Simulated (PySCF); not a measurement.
An unknown shows these calculated signals:

$^{1}$H NMR (400 MHz, computed): δ 10.20 (d, 1H), 5.40 (d, 1H), 5.28 (m, 2H), 5.26 (m, 2H), 2.18 (s, 3H).

$^{13}$C{$^{1}$H} NMR (computed): δ 191.0 (CH), 172.7 (C), 119.2 (CH), 76.4 (CH2), 23.4 (CH3).

PySCF calculation with geometry from GFN2-xTB and shielding tensors at PBE0/pcSseg-1 (GIAO); rapidly exchanging positions averaged, no relativistic terms, single conformer, no solvent model.

Scale: $^{1}$H, $^{13}$C vs TMS (reference shieldings calculated alike).

Q: Which of these does the molecule contain: a CH3CH2 unit, a Si–H bond, a methoxy group, an aldehyde, a nitrile, a non-aromatic C=C double bond?

A: 
- A CH3CH2 unit: no.
- A Si–H bond: yes (δH 5.26 (m)).
- A methoxy group: no.
- An aldehyde: yes (δC 191.0; δH 10.20 (d)).
- A nitrile: no.
- A non-aromatic C=C double bond: yes.

The data belong to `C(=C(\C)O[SiH2]CF)/C=O`, C$_{5}$H$_{9}$FO$_{2}$Si; they needn't prove each group on their own.

Carbon signals by region: 2 in the far downfield region (above 160 ppm), 1 in the sp2 and nitrile region (100–160 ppm), 1 at 50–100 ppm, 1 below 50 ppm. Above 160 ppm: 191.0, aldehyde carbonyl carbon, 172.7, alkene carbon bearing oxygen.

Splittings by $^{19}$F in the carbon and heteronuclear signals aren't shown, as no couplings were computed. Shifts are as computed. Against solution values, carbons near 30 ppm lie about +3 ppm off and those near 130 ppm about +5 ppm. Of 1211 compounds with measured shifts, 218 miss one by over three times the rms of a fit or turn the order of signals round; such compounds aren't used in these exercises. Multiplicities follow the n + 1 count of equivalent neighbours, as no J values were calculated; m marks all less simple cases, F and P coupling included.

Timing: the PBE0/pcSseg-1 NMR shielding run behind this (18 atoms in its input) needed 38 s of wall time on one thread of Arm Neoverse V2, with a peak memory of 0.93 GiB. The host was shared, so the time is rough.
